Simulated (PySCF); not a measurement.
**Computed structure and properties of [Ce(ox)]2+**

System: [Ce(ox)]2+ (singlet); start: template (C2v). Method: PySCF 2.14.0, RKS PBE0, Ce lcecp-2-SVP with ECP46, O def2-SVP, C def2-SVP; non-relativistic Hamiltonian with scalar-relativistic core potentials where named; density fitting; no spin-orbit coupling.

Input of the relaxation:

```python
mol = gto.M(atom='''
Ce     0.00000     0.00000    -1.21173
O      1.33000    -0.00000     0.79507
O     -1.33000     0.00000     0.79507
C      0.78000    -0.00000     1.94507
C     -0.78000     0.00000     1.94507
O      1.35000    -0.00000     3.04507
O     -1.35000     0.00000     3.04507''',
    basis={'Ce': 'lcecp-2-SVP', 'O': 'def2-SVP', 'C': 'def2-SVP'},
    ecp={'Ce': 'lcecp-2-SVP'},
    charge=2, spin=0)
mf = dft.RKS(mol, xc='PBE0')
mf.grids.atom_grid = (50, 194)  # f atoms: unpruned, at least (60, 302)
mf = mf.density_fit()  # fitting sets: Ce AutoAux, O def2-universal-JKFIT, C def2-universal-JKFIT
mf.conv_tol = 1e-08; mf.max_cycle = 55
mf.kernel(dm0)  # dm0: converged density of the start geometry
# quasi-Newton relaxation in Cartesian coordinates to a largest gradient under 0.00045 Eh/bohr, steps kept in the point group
```

Run from Python with OMP_NUM_THREADS=2; the lines above give its settings. Where DIIS fails, smearing, a level shift and second-order steps follow.
It took 53 s on 2 threads of Arm Neoverse V1, on a shared host, from the converged density of the start.

Course of the relaxation:

```tsv
step	energy above end (eV)	largest force component within the symmetry (eV/Å)
0	3.8377	6.622
1	1.9304	7.217
2	0.2070	2.932
3	0.0480	1.266
4	0.0062	0.547
5	0.0018	0.182
6	0.0001	0.056
7	0.0000	0.030
8	0.0000	0.007
```

Relaxed geometry (C2v):

```xyz
7

Ce    0.0000    0.0000   -0.8859
O     1.2219    0.0000    0.6395
O    -1.2219    0.0000    0.6395
C     0.7822    0.0000    2.0372
C    -0.7822    0.0000    2.0372
O     1.4942    0.0000    2.9456
O    -1.4942    0.0000    2.9456
```

| contact | Å |
| --- | --- |
| Ce1–O2 (ox) | 1.954 |

On the finer grid (75, 302):

```yaml
HOMO: not given (4f levels lie in the core)
LUMO: not given (4f levels lie in the core)
Dipole_about_the_centre_of_mass: 8.37 D
Set_of_Mulliken_populations_of_Ce1_outside_the_core_potential: s 2.06, p 6.03, d 1.72, f 0.14
D3_BJ_dispersion_energy_not_in_the_energies: -0.164 eV
```

```json
{"atom": "Ce1", "Mulliken (e)": "2.04", "Löwdin (e)": "1.90", "spin (e)": "0.00"}
{"atom": "O2", "Mulliken (e)": "-0.43", "Löwdin (e)": "-0.24", "spin (e)": "0.00"}
{"atom": "O3", "Mulliken (e)": "-0.43", "Löwdin (e)": "-0.24", "spin (e)": "0.00"}
{"atom": "C4", "Mulliken (e)": "0.32", "Löwdin (e)": "0.15", "spin (e)": "0.00"}
{"atom": "C5", "Mulliken (e)": "0.32", "Löwdin (e)": "0.15", "spin (e)": "0.00"}
{"atom": "O6", "Mulliken (e)": "0.09", "Löwdin (e)": "0.14", "spin (e)": "0.00"}
{"atom": "O7", "Mulliken (e)": "0.09", "Löwdin (e)": "0.14", "spin (e)": "0.00"}
```

The large-core potential holds the 4f shell empty.

On the grid (50, 194), as all that follows. Harmonic modes: a minimum; lowest 103 cm⁻¹ (negative: unstable), highest 2079 cm⁻¹, zero-point energy 0.683 eV.

Rigid scan of ox along the line from its metal:

distance to the donors' midpoint (Å), energy (eV) and a bar:
```
     1.23      2.680 ############################
     1.33      1.100 ###########
     1.43      0.252 ###
     1.53      0.000 
     1.63      0.208 ##
     1.73      0.751 ########
     1.83      1.522 ################
     1.98      2.915 ##############################
```

One start shape was tried, so this needn't be the lowest isomer.
